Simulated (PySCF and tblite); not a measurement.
Computed ¹H and ¹³C shifts (ppm) of 4 molecules with 6 carbons each, averaged over conformers at 298.15 K: GIAO B97-2/pcSseg-1 (IEF-PCM, chloroform) on GFN2-xTB geometries, unscaled, against TMS (¹H), TMS (¹³C) at the same level; H on other atoms than carbon is left out (PySCF, tblite).

P. ¹H: 7.99 (2H), 6.86 (2H) ¹³C: 155.4 (1C), 142.9 (2C), 114.3 (2C), 111.5 (1C)
Q. ¹H: 7.34 (2H), 7.06 (2H) ¹³C: 163.3 (1C), 157.6 (1C), 120.1 (2C), 118.0 (2C)
R. ¹H: 7.56 (1H), 6.97 (1H), 6.52 (1H), 5.91 (1H) ¹³C: 161.9 (1C), 140.3 (1C), 133.0 (1C), 128.6 (1C), 119.4 (1C), 114.5 (1C)
S. ¹H: 8.10 (1H), 7.69 (1H), 7.42 (1H), 4.14 (3H) ¹³C: 167.4 (1C), 141.9 (1C), 139.7 (1C), 138.3 (1C), 130.8 (1C), 54.7 (1C)

The molecules:
1. C₆H₄ClFS, SMILES C=C(Cl)c1cscc1F
2. 4-fluorophenol, C₆H₅FO, SMILES Oc1ccc(F)cc1
3. C₆H₆BF₂N, SMILES Nc1ccc(B(F)F)cc1
4. C₆H₆O₂S, SMILES COC(=O)c1cccs1

Task: Which spectrum belongs to which molecule?

Result: P is 3; Q is 2; R is 1; S is 4.

Assigned:
1. [CH2:1]=[C:2]([Cl:3])[c:4]1[cH:5][s:6][cH:7][c:8]1[F:9]: ¹³C: 161.9 (C8), 140.3 (C2), 133.0 (C5), 128.6 (C4), 119.4 (C1), 114.5 (C7) ppm.
2. [OH:1][c:2]1[cH:3][cH:4][c:5]([F:6])[cH:7][cH:8]1: ¹³C: 163.3 (C5), 157.6 (C2), 120.1 (C4/C7), 118.0 (C3/C8) ppm.
3. [NH2:1][c:2]1[cH:3][cH:4][c:5]([B:6]([F:7])[F:8])[cH:9][cH:10]1: ¹³C: 155.4 (C2), 142.9 (C4/C9), 114.3 (C3/C10), 111.5 (C5) ppm.
4. [CH3:1][O:2][C:3](=[O:4])[c:5]1[cH:6][cH:7][cH:8][s:9]1: ¹³C: 167.4 (C3), 141.9 (C8), 139.7 (C5), 138.3 (C6), 130.8 (C7), 54.7 (C1) ppm.

Unscaled shifts at such levels can be off by 15 ppm or more for ¹³C and 0.8 ppm for ¹H.

For scale, the study of C=C(Cl)c1cscc1F took 2.3 min on 1 thread of Arm Neoverse N1 (shared host) (rough), launched as `OMP_NUM_THREADS=1 python ens_run.py task.json out`.
